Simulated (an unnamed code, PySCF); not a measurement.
Reaction R1 → P1 + P2, each structure at its B3LYP-D3(BJ)/def2-SVP stationary point, reached from a drawn start (curvature not checked).
R1, Cl2Fe (SMILES [Cl][Fe][Cl]) (charge 0, multiplicity 5):
```xyz
3

Fe     0.000     0.000     0.000
Cl     2.152    -0.004     0.008
Cl    -2.152     0.004    -0.008
```
P1, ClFe (SMILES [Cl][Fe]) (charge 0, multiplicity 6):
```tsv
atom	x (Å)	y (Å)	z (Å)
Fe	-0.0092	-0.0185	-1.0998
Cl	0.0092	0.0185	1.0998
```
P2: Cl atom, charge 0, multiplicity 2.

P less R. No zero-point or thermal terms; open shells are unrestricted; no spin–orbit coupling. The spin states of the d-block species are the ones drawn and need not be the lowest.

Frozen-core correlation throughout. CBS(a, b) extrapolates the correlation energy as X⁻³ and adds the Hartree–Fock energy of set b.

Run with the unnamed code; PySCF for M06-2X. Each number belongs to the level named beside it.

| level | reaction energy (kcal/mol) |
|---|---|
| HF/def2-SVP | 74.92 |
| BLYP/def2-TZVPP | 110.89 |
| r2SCAN/def2-TZVPP | 111.75 |
| M06-2X/def2-TZVPP | 104.76 |
| MP2/def2-TZVPP | 107.06 |
| MP2/def2-QZVPP | 110.41 |
| SCS-MP2/def2-QZVPP | (withheld) |
| CCSD(T)/def2-TZVPP | (withheld) |
| CCSD(T)/CBS(def2-TZVPP, def2-QZVPP) | (withheld) |

Task: Some entries are withheld; supply them.

Result: 
- SCS-MP2/def2-QZVPP, reaction energy (kcal/mol): 110.05
- CCSD(T)/def2-TZVPP, reaction energy (kcal/mol): 105.04
- CCSD(T)/CBS(def2-TZVPP, def2-QZVPP), reaction energy (kcal/mol): 110.77
